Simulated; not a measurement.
The numbers below are computed, except where a source is named.
The curium ion Cm52+, 44 electrons, occupied as [Kr] 4d8.

Level of theory: scalar-relativistic Kohn-Sham, LDA (Slater exchange, VWN5 correlation), spin-polarised, spherical densities, finite nucleus; open shells are filled with parallel spins first (spin-orbit coupling, left out, can overturn this in heavy ions); Fermi nuclear charge, rms radius 5.8153 fm (a radial shooting solver on a logarithmic mesh with Libxc functionals).

Energy parts (eV):
total: -796009.43
kinetic: 962100.00
electron-nucleus: -1910742.37
Hartree: 163089.35
exchange-correlation: -10456.41

Orbitals (lengths in bohr, moments of r in powers of bohr; <r^-3> diverges for s and p1/2):
orbital  occ.  eigenvalue (eV)      <r>       <r^4>  <r^-3>
1s up       1        -131244.3  0.01281   1.561e-07       -
1s down     1        -131244.1  0.01281   1.561e-07       -
2s up       1        -27088.63  0.05374  0.00002089       -
2s down     1        -27085.68  0.05373  0.00002088       -
2p up       3        -22656.81  0.05065  0.00001983   57010
2p down     3        -22654.17  0.05065  0.00001982   57020
3s up       1        -8844.620   0.1378   0.0007085       -
3s down     1        -8842.623   0.1377   0.0007080       -
3p up       3        -7618.825   0.1424   0.0008572   14370
3p down     3        -7616.684   0.1424   0.0008562   14380
3d up       5        -6640.265   0.1295   0.0006516    1536
3d down     5        -6637.523   0.1295   0.0006511    1535
4s up       1        -3954.860   0.2802     0.01090       -
4s down     1        -3948.640   0.2802     0.01090       -
4p up       3        -3514.949   0.2964     0.01397    4710
4p down     3        -3508.870   0.2965     0.01399    4706
4d up       5        -3128.798   0.2958     0.01464   494.3
4d down     3        -3122.666   0.2959     0.01466   494.0

The highest occupied level is 4d down at -3122.7 eV. The spin density at the nucleus is -80.65 e/bohr^3 (1s -14.97, 2s -66.43, 3s -10.22, 4s 10.97). The electron density at the nucleus is 9.6e+06 e/bohr^3 (large components only). For comparison, the ionisation energy in NIST's Atomic Spectra Database is 3125 eV (theoretical). In exact Kohn-Sham theory the highest level is minus the ionisation energy, but local and semilocal functionals leave it too shallow, through self-interaction and a potential that decays too fast; potentials with the right tail come closer.

Cost: the run behind this took 0.17 s (wall time) on one thread (processor not recorded).
